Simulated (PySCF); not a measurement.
C2H6BO3, charge -1, singlet, geometry from GFN2-xTB (a state made from the parent by changing its charge); DF-PBE0/6-31G* in PySCF.

PySCF was given this input:
```python
from pyscf import gto, scf, dft

mol = gto.Mole()
mol.atom = '''
    C     1.86824948   -0.30632039    1.03561781
    O     0.51275757   -0.29935670    0.76905675
    B     0.12130218    0.25816684   -0.55894302
    O     0.91840150    0.70843507   -1.42542139
    O    -1.32698578    0.19609914   -0.68721976
    C    -2.07951530   -0.32537338    0.34786042
    H     2.08911709    0.29078352    1.93715027
    H     2.42340251    0.11585127    0.18763297
    H     2.22281646   -1.33601015    1.21477582
    H    -3.14001932   -0.28270707    0.05549404
    H    -1.81752326   -1.37154560    0.56559103
    H    -1.95009571    0.24153639    1.28187683
'''
mol.basis = '6-31g*'
mol.charge = -1
mol.verbose = 4
mol.build()

mf = dft.RKS(mol)
mf.xc = 'pbe0'
mf = mf.density_fit(auxbasis='def2-universal-jkfit')
mf.kernel()
```

What the program printed (banner, timings and long lists left out):

```
PySCF version 2.14.0

[INPUT] verbose = 4
[INPUT] num. atoms = 12
[INPUT] num. electrons = 48
[INPUT] charge = -1
[INPUT] spin (= nelec alpha-beta = 2S) = 0
[INPUT] symmetry False subgroup None
[INPUT] Mole.unit = angstrom
[INPUT] Symbol           X                Y                Z      unit          X                Y                Z       unit  Magmom
[INPUT]  1 C      1.868249480000  -0.306320390000   1.035617810000 AA    3.530479849561  -0.578861643470   1.957034030622 Bohr   0.0
[INPUT]  2 O      0.512757570000  -0.299356700000   0.769056750000 AA    0.968971375597  -0.565702176554   1.453306631748 Bohr   0.0
[INPUT]  3 B      0.121302180000   0.258166840000  -0.558943020000 AA    0.229227898513   0.487864622044  -1.056249227037 Bohr   0.0
[INPUT]  4 O      0.918401500000   0.708435070000  -1.425421390000 AA    1.735527307390   1.338748259337  -2.693656039197 Bohr   0.0
[INPUT]  5 O     -1.326985780000   0.196099140000  -0.687219760000 AA   -2.507639695392   0.370573667863  -1.298657133789 Bohr   0.0
[INPUT]  6 C     -2.079515300000  -0.325373380000   0.347860420000 AA   -3.929714388843  -0.614866576424   0.657360923376 Bohr   0.0
[INPUT]  7 H      2.089117090000   0.290783520000   1.937150270000 AA    3.947859142248   0.549501214337   3.660683472427 Bohr   0.0
[INPUT]  8 H      2.423402510000   0.115851270000   0.187632970000 AA    4.579567033484   0.218927171483   0.354574925239 Bohr   0.0
[INPUT]  9 H      2.222816460000  -1.336010150000   1.214775820000 AA    4.200514334575  -2.524693283139   2.295593602544 Bohr   0.0
[INPUT] 10 H     -3.140019320000  -0.282707070000   0.055494040000 AA   -5.933776540643  -0.534238935778   0.104868537146 Bohr   0.0
[INPUT] 11 H     -1.817523260000  -1.371545600000   0.565591030000 AA   -3.434621186427  -2.591845551352   1.068812145211 Bohr   0.0
[INPUT] 12 H     -1.950095710000   0.241536390000   1.281876830000 AA   -3.685146808589   0.456437626216   2.422396134126 Bohr   0.0

nuclear repulsion = 231.707098929753
number of shells = 48
number of NR pGTOs = 186
number of NR cGTOs = 96
basis = 6-31g*
ecp = {}

******** <class 'pyscf.df.df_jk.DFRKS'> ********
method = DFRKS
initial guess = minao
damping factor = 0
level_shift factor = 0
DIIS = <class 'pyscf.scf.diis.CDIIS'>
diis_start_cycle = 1
diis_space = 8
diis_damp = 0
SCF conv_tol = 1e-09
SCF conv_tol_grad = None
SCF max_cycles = 50
direct_scf = False
XC library pyscf.dft.libxc version 7.1.2
    S. Lehtola, C. Steigemann, M. J. T. Oliveira, and M. A. L. Marques,  SoftwareX 7, 1–5 (2018)
XC functionals = pbe0
    C. Adamo and V. Barone,  J. Chem. Phys. 110, 6158 (1999)
    M. Ernzerhof and G. E. Scuseria,  J. Chem. Phys. 110, 5029 (1999)
radial grids:
    Treutler-Ahlrichs [JCP 102, 346 (1995); DOI:10.1063/1.469408] (M4) radial grids

becke partition: Becke, JCP 88, 2547 (1988); DOI:10.1063/1.454033
pruning grids: <function nwchem_prune>
grids dens level: 3
symmetrized grids: False
atomic radii adjust function: <function treutler_atomic_radii_adjust>
small_rho_cutoff = 0
Set gradient conv threshold to 3.16228e-05
Initial guess from minao.
tot grids = 143376
******** <class 'pyscf.df.df.DF'> ********
auxbasis = def2-universal-jkfit
init E= -330.539090544187
  HOMO = -0.360251975505294  LUMO = 0.00426187405549472  gap/eV = 9.91893
cycle= 1 E= -329.829197727129  delta_E= 0.71  |g|= 1.14  |ddm|= 3.19
  HOMO = 0.212847318810945  LUMO = 0.287632449077404  gap/eV = 2.03501
cycle= 2 E= -329.410694520595  delta_E= 0.419  |g|= 1.82  |ddm|= 3.49
  HOMO = -0.0348578276474249  LUMO = 0.293589576508798  gap/eV = 8.93751
cycle= 3 E= -330.080146447749  delta_E= -0.669  |g|= 0.275  |ddm|= 2.69
  HOMO = -0.0160722026113134  LUMO = 0.282883771694245  gap/eV = 8.13501
cycle= 4 E= -330.09450088757  delta_E= -0.0144  |g|= 0.101  |ddm|= 0.302
  HOMO = -0.0220305243291348  LUMO = 0.282422163298887  gap/eV = 8.28458
cycle= 5 E= -330.096267020864  delta_E= -0.00177  |g|= 0.0226  |ddm|= 0.0758
  HOMO = -0.0205726514691102  LUMO = 0.283861392210274  gap/eV = 8.28407
cycle= 6 E= -330.09638518773  delta_E= -0.000118  |g|= 0.00492  |ddm|= 0.0202
  HOMO = -0.0210061014998617  LUMO = 0.283910988906327  gap/eV = 8.29722
cycle= 7 E= -330.096390008866  delta_E= -4.82e-06  |g|= 0.00117  |ddm|= 0.00449
  HOMO = -0.0212787635074378  LUMO = 0.2839283050511  gap/eV = 8.30511
cycle= 8 E= -330.096390324322  delta_E= -3.15e-07  |g|= 0.000305  |ddm|= 0.00159
  HOMO = -0.0212797457499927  LUMO = 0.283931758554002  gap/eV = 8.30523
cycle= 9 E= -330.096390339584  delta_E= -1.53e-08  |g|= 0.000153  |ddm|= 0.000368
  HOMO = -0.0212790656603987  LUMO = 0.283928378380895  gap/eV = 8.30512
cycle= 10 E= -330.096390344073  delta_E= -4.49e-09  |g|= 2.24e-05  |ddm|= 0.000136
  HOMO = -0.0212796405724007  LUMO = 0.283928186614308  gap/eV = 8.30513
cycle= 11 E= -330.096390344205  delta_E= -1.32e-10  |g|= 3.08e-06  |ddm|= 3.13e-05
  HOMO = -0.0212799456069188  LUMO = 0.283928454943002  gap/eV = 8.30514
Extra cycle  E= -330.096390344202  delta_E= 2.61e-12  |g|= 3.51e-06  |ddm|= 6.35e-06
converged SCF energy = -330.096390344202
```
